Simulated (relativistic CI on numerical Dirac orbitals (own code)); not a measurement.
**Sensitivity of the levels of Cn⁹⁴⁺ to α and to the nuclear radius**

These numbers are calculated, not measured: Dirac-Coulomb-Breit CI, orbitals from a KLI potential per configuration, derivatives by finite differences, unscaled Slater integrals, QED left out (own radial code, finite nucleus).

CI space (outside the closed core [Ne]): 3s²3p⁶, 3s²3p⁵3d, 3s²3p⁴3d², 3s3p⁶3d, 3p⁶3d², 3s3p⁵3d², 3s²3p⁴3d4s, 3s²3p⁵4s. Levels of other configurations are missing.

With x = (α/α₀)² − 1 an excitation energy changes as ω = ω₀ + qx; K = 2q/ω₀ is the relative enhancement. Terms are leading LS components, so labels can repeat. The field-shift factor is F = δν/δ⟨r²⟩ for the transition from the lowest level.

Lowest level 3s²3p⁶ ¹S0.

| Level | ω₀ (cm⁻¹) | q (cm⁻¹) | K | F (GHz/fm²) |
| --- | --- | --- | --- | --- |
| 3s²3p⁵3d ³P°0 | 3437045 | 429500 | 0.25 | 827 |
| 3s²3p⁵3d ³P°1 | 3610898 | 430200 | 0.238 | 848 |
| 3s²3p⁵3d ³F°3 | 3618514 | 388700 | 0.215 | 858 |
| 3s²3p⁵3d ³D°2 | 3688189 | 416500 | 0.226 | 850 |
| 3s²3p⁴3d² ⁵D0 | 7006383 | 899300 | 0.257 | 1800 |
| 3s²3p⁴3d² ⁵D1 | 7138466 | 898800 | 0.252 | 1790 |
| 3s²3p⁴3d² ³F3 | 7138652 | 861800 | 0.241 | 1810 |
| 3s²3p⁴3d² ³F2 | 7190164 | 886500 | 0.247 | 1780 |
| 3s²3p⁴3d² ³G4 | 7190908 | 834100 | 0.232 | 1810 |
| 3s²3p⁴3d² ³F2 | 7386247 | 905600 | 0.245 | 1770 |
| 3s²3p⁴3d² ³P2 | 7595245 | 926100 | 0.244 | 1810 |
| 3s²3p⁵3d ³F°4 | 7776331 | 4.867e+06 | 1.25 | 2060 |
| 3s²3p⁵3d ¹D°2 | 7858811 | 4.898e+06 | 1.25 | 2020 |
| 3s²3p⁴3d² ³P0 | 7876798 | 973000 | 0.247 | 1790 |
| 3s²3p⁵3d ³D°3 | 8006357 | 4.901e+06 | 1.22 | 2040 |
| 3s²3p⁵3d ¹P°1 | 8410003 | 4.943e+06 | 1.18 | 2040 |
| 3s²3p⁴3d² ⁵F4 | 11248953 | 5.318e+06 | 0.945 | 2980 |
| 3s²3p⁴3d² ⁵G5 | 11284713 | 5.292e+06 | 0.938 | 2990 |
| 3s²3p⁴3d² ³F3 | 11356339 | 5.333e+06 | 0.939 | 2960 |
| 3s²3p⁴3d² ³P2 | 11370535 | 5.357e+06 | 0.942 | 2970 |
| 3s²3p⁴3d² ⁵D4 | 11424747 | 5.31e+06 | 0.93 | 2990 |
| 3s²3p⁴3d² ⁵P3 | 11453249 | 5.359e+06 | 0.936 | 2990 |
| 3s²3p⁴3d² ³G5 | 11455895 | 5.289e+06 | 0.923 | 3000 |

At this charge energies of transitions that change n are usually good to better than 1 %, and those within a shell (Δn = 0) to a few per cent.
